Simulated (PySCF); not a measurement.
`InChI=1S/C4H10Si2/c1-3-5-6-4-2/h3-4H,1-2,5-6H2`

Molfile (atoms numbered from 1):
```
C4H10Si2
     RDKit          3D

 16 15  0  0  0  0  0  0  0  0999 V2000
    3.0180   -0.4210    0.5340 C   0  0  0  0  0  0  0  0  0  0  0  0
    2.4489    0.6906    0.0976 C   0  0  0  0  0  0  0  0  0  0  0  0
    0.5911    0.9476   -0.0983 Si  0  0  0  0  0  4  0  0  0  0  0  0
   -0.5936   -0.9303    0.5419 Si  0  0  0  0  0  4  0  0  0  0  0  0
   -2.4485   -0.6930    0.3006 C   0  0  0  0  0  0  0  0  0  0  0  0
   -3.0178    0.4086   -0.1603 C   0  0  0  0  0  0  0  0  0  0  0  0
    4.0884   -0.5313    0.6304 H   0  0  0  0  0  0  0  0  0  0  0  0
    2.4343   -1.2840    0.8174 H   0  0  0  0  0  0  0  0  0  0  0  0
    3.0927    1.5205   -0.1708 H   0  0  0  0  0  0  0  0  0  0  0  0
    0.3782    1.3301   -1.5057 H   0  0  0  0  0  0  0  0  0  0  0  0
    0.2573    2.1509    0.6849 H   0  0  0  0  0  0  0  0  0  0  0  0
   -0.2343   -2.1427   -0.2153 H   0  0  0  0  0  0  0  0  0  0  0  0
   -0.4110   -1.2924    1.9590 H   0  0  0  0  0  0  0  0  0  0  0  0
   -3.0896   -1.5267    0.5636 H   0  0  0  0  0  0  0  0  0  0  0  0
   -2.4351    1.2733   -0.4405 H   0  0  0  0  0  0  0  0  0  0  0  0
   -4.0867    0.5085   -0.2825 H   0  0  0  0  0  0  0  0  0  0  0  0
  1  2  2  0
  2  3  1  0
  3  4  1  0
  4  5  1  0
  5  6  2  0
  1  7  1  0
  1  8  1  0
  2  9  1  0
  3 10  1  0
  3 11  1  0
  4 12  1  0
  4 13  1  0
  5 14  1  0
  6 15  1  0
  6 16  1  0
M  END
```

The calculation used GIAO wB97X-D/pcSseg-1 magnetisability, rotational g tensor and spin-rotation constants, non-relativistic, gas phase (PySCF 2.14.0). Geometry: GFN2-xTB.

Q: Give the nuclear spin-rotation constants along the inertial axes (H = +C I·J) beside the isotropic shieldings.

A: Rotational constants 5.1617, 1.1030, 0.9274 GHz. A star marks the isotopologue with that one atom substituted, in its own axes.
| atom | isotope | Caa (kHz) | Cbb (kHz) | Ccc (kHz) | mean (kHz) | σ (ppm) |
| --- | --- | --- | --- | --- | --- | --- |
| H7 | 1H | 0.498 | -0.106 | -0.104 | 0.096 | 25.5 |
| H8 | 1H | -0.074 | 0.020 | -0.112 | -0.056 | 25.8 |
| H9 | 1H | 0.009 | 0.010 | -0.109 | -0.030 | 25.3 |
| H10 | 1H | -0.456 | -0.046 | -0.009 | -0.171 | 27.5 |
| H11 | 1H | -0.458 | -0.048 | -0.008 | -0.171 | 27.5 |
| H12 | 1H | -0.455 | -0.045 | -0.010 | -0.170 | 27.4 |
| H13 | 1H | -0.459 | -0.049 | -0.007 | -0.172 | 27.5 |
| H14 | 1H | 0.007 | 0.011 | -0.109 | -0.030 | 25.3 |
| H15 | 1H | -0.075 | 0.020 | -0.112 | -0.056 | 25.8 |
| H16 | 1H | 0.498 | -0.106 | -0.104 | 0.096 | 25.5 |
| C1 | 13C* | 2.566 | 0.396 | 0.130 | 1.030 | 42.4 |
| C2 | 13C* | 2.520 | 0.427 | 0.094 | 1.014 | 47.8 |
| Si3 | 29Si* | -2.510 | -0.602 | -0.538 | -1.217 | 428.9 |

For the geometry as given, no vibrational averaging.

Q: How do the rotational constants and the g tensor change when H7, H8, H9, H10, H11, H12, H13, H14, H15, H16 are replaced by deuterium?

A: Constants 3.9701, 0.9559, 0.7973 GHz; g -0.0608, -0.0156, -0.0037, against -0.0793, -0.0180, -0.0043 before.

Timing: the PySCF run behind this (16 atoms in its input) took 55 s of wall time on one thread of Arm Neoverse N1, with a peak memory of 0.78 GiB. The host was shared with other jobs.
